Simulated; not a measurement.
C7H9N can be A, `Cc1cccc(C)n1`, or B, `NCc1ccccc1`.

Isolated molecules relaxed with PBE0-D4/def2-TZVP; ΔE leaves out vibrations. CCSD(T)/CBS adds triple-zeta CCSD(T) − MP2 to the extrapolated MP2 energy (def2 sets, frozen cores). DFT in def2-TZVPP. B3LYP here is the variant with VWN-RPA as its local correlation; programs differ in this. One conformer a species, not always the lowest.

Problem. Which is lower in electronic energy at CCSD(T)/CBS, and by how much? (Estimate.)

Solution. Computed: A, by 4.5 kcal/mol.

Problem. Give E(B) − E(A) in kcal/mol with B3LYP-D4, ωB97M-V, CCSD(T)/def2-SVP, HF/def2-TZVPP, CCSD/def2-TZVPP, CCSD(T)/def2-TZVPP, B3LYP. (Estimate.)

Solution. The calculation gave: B3LYP-D4 6.0, ωB97M-V 5.7, CCSD(T)/def2-SVP 8.8, HF/def2-TZVPP 6.4, CCSD/def2-TZVPP 5.1, CCSD(T)/def2-TZVPP 5.4, B3LYP 6.3. None reverses the order clearly.

Largest T1 diagnostic: 0.012.

In def2-TZVPP, CCSD(T) changes the Hartree–Fock value by −0.9 kcal/mol (the triples alone add +0.4 kcal/mol) and MP2 changes it by −1.6 kcal/mol. Leaving LDA and LC-ωPBE aside and taking each functional with its dispersion term where it has one, the values, not all of them listed here, spread over 1.5 kcal/mol, from BHLYP-D4 to B97M-V.

Wall-clock times of runs on species here (17 atoms): PBE0-D4/def2-TZVPP single point (2 runs), 4.2 to 6 s each; PBE0-D4/def2-TZVP relaxation (2 runs), 19 to 33 s each. They ran on one NVIDIA H100 GPU, with 2 threads of AMD EPYC 7R13. The hosts and some GPUs were shared with other jobs. The program was a development build.
